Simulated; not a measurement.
`C#[C][Hf]([OH])([Cl])[N](C)C`, 16 atoms. Charge 0, multiplicity 1. Correlated methods include outer-core shells of Hf, which these sets cover unevenly. Hf: def2 effective core potential. All runs use 2 threads of an AMD EPYC 7R13 on a shared host and a share of an NVIDIA H100 80 GB. Correlated methods freeze the cores. Open-shell runs search over several starts.

Problem. Give the basis size and wall time and peak host memory of each of these runs. RHF-CCSD(T)/def2-SVP energy; RKS HSE06 (plane-wave form)-D4/def2-TZVPP energy; direct RPA on PBE orbitals/def2-TZVPP energy; UKS PBE0-D4/def2-TZVPP energy of the cation; RKS B2PLYP (frozen core)/def2-TZVPP energy; RHF-MP2/def2-QZVPP energy; RKS ωB97M-V/def2-QZVPP energy; RKS PBE0-D4/def2-TZVP frequencies; UKS ωB97X-V/def2-TZVPP energy of the cation; UHF-MP2/def2-QZVPP energy of the cation; UKS B2PLYP (frozen core)/def2-TZVPP energy of the cation; UKS PBE-D4/def2-TZVPP energy of the cation. (An estimate is asked.)

Solution. The program gave: Other jobs shared the machine, so times are rough.

```json
{"level": "RKS HSE06 (plane-wave form)-D4/def2-TZVPP", "job": "energy", "functions": "396", "wall time": "4.1 s", "peak host memory (GiB)": "0.96"}
{"level": "RHF-CCSD(T)/def2-SVP", "job": "energy", "functions": "174", "wall time": "4.7 s", "peak host memory (GiB)": "0.84"}
{"level": "RKS B2PLYP (frozen core)/def2-TZVPP", "job": "energy", "functions": "396", "wall time": "4.9 s", "peak host memory (GiB)": "1.9"}
{"level": "RHF-MP2/def2-QZVPP", "job": "energy", "functions": "733", "wall time": "7.5 s", "peak host memory (GiB)": "1.4"}
{"level": "direct RPA on PBE orbitals/def2-TZVPP", "job": "energy", "functions": "396", "wall time": "9 s", "peak host memory (GiB)": "1.9"}
{"level": "UKS PBE0-D4/def2-TZVPP", "job": "energy of the cation", "functions": "396", "wall time": "10 s", "peak host memory (GiB)": "1"}
{"level": "UKS ωB97X-V/def2-TZVPP", "job": "energy of the cation", "functions": "396", "wall time": "11 s", "peak host memory (GiB)": "1.3"}
{"level": "RKS ωB97M-V/def2-QZVPP", "job": "energy", "functions": "733", "wall time": "12 s", "peak host memory (GiB)": "1.4"}
{"level": "UKS B2PLYP (frozen core)/def2-TZVPP", "job": "energy of the cation", "functions": "396", "wall time": "18 s", "peak host memory (GiB)": "2"}
{"level": "UKS PBE-D4/def2-TZVPP", "job": "energy of the cation", "functions": "396", "wall time": "22 s", "peak host memory (GiB)": "1.1"}
{"level": "UHF-MP2/def2-QZVPP", "job": "energy of the cation", "functions": "733", "wall time": "24 s", "peak host memory (GiB)": "1.5"}
{"level": "RKS PBE0-D4/def2-TZVP", "job": "frequencies", "functions": "311", "wall time": "2.9 min", "peak host memory (GiB)": "1"}
```
